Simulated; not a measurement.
Mo(NCO)4 (MoC4N4O4). Charge 0, multiplicity 1. Geometry PBE-D4/def2-SVP; atoms count from 1.

```xyz
13

Mo    0.0002   -0.0009    0.0012
N    -0.0225    1.7682   -0.7237
C    -0.0548    2.8988   -1.1887
O    -0.0963    3.9912   -1.6384
N    -0.6918   -1.0495   -1.4400
C    -1.1201   -1.7150   -2.3724
O    -1.5256   -2.3560   -3.2790
N     1.5916   -0.9460    0.4813
C     2.5990   -1.5652    0.7931
O     3.5669   -2.1718    1.0974
N    -0.8771    0.2251    1.6850
C    -1.4243    0.3818    2.7674
O    -1.9453    0.5391    3.8167
```

In the def2 sets Mo takes a core potential; there is no spin–orbit coupling. The restricted singlet is unstable towards broken spin symmetry in Hartree–Fock (as tested in another run); at PBE0-D4/def2-TZVP this wasn't settled. At PBE0-D4/def2-TZVP a triplet of charge 0 lies 0.88 eV below the restricted singlet, each at its own geometry.

Estimate the Mulliken populations from the PBE0/def2-TZVP orbitals of the program.


```json
{"atom": "Mo1", "charge (e)": "1.47", "d electrons": "3.90"}
{"atom": "N2", "charge (e)": "-0.45", "d electrons": "–"}
{"atom": "C3", "charge (e)": "0.30", "d electrons": "–"}
{"atom": "O4", "charge (e)": "-0.21", "d electrons": "–"}
{"atom": "N5", "charge (e)": "-0.45", "d electrons": "–"}
{"atom": "C6", "charge (e)": "0.30", "d electrons": "–"}
{"atom": "O7", "charge (e)": "-0.21", "d electrons": "–"}
{"atom": "N8", "charge (e)": "-0.45", "d electrons": "–"}
{"atom": "C9", "charge (e)": "0.30", "d electrons": "–"}
{"atom": "O10", "charge (e)": "-0.21", "d electrons": "–"}
{"atom": "N11", "charge (e)": "-0.45", "d electrons": "–"}
{"atom": "C12", "charge (e)": "0.30", "d electrons": "–"}
{"atom": "O13", "charge (e)": "-0.21", "d electrons": "–"}
```
Mulliken values depend strongly on the basis.

And the Mayer bond orders between heavy atoms (over 0.3)?

Mo1–N2 0.91 (1.91 Å); Mo1–N5 0.91 (1.91 Å); Mo1–N8 0.91 (1.91 Å); Mo1–N11 0.91 (1.91 Å); N2–C3 2.03 (1.22 Å); C3–O4 2.11 (1.18 Å); N5–C6 2.03 (1.22 Å); C6–O7 2.11 (1.18 Å); N8–C9 2.03 (1.22 Å); C9–O10 2.11 (1.18 Å); N11–C12 2.03 (1.22 Å); C12–O13 2.11 (1.18 Å).
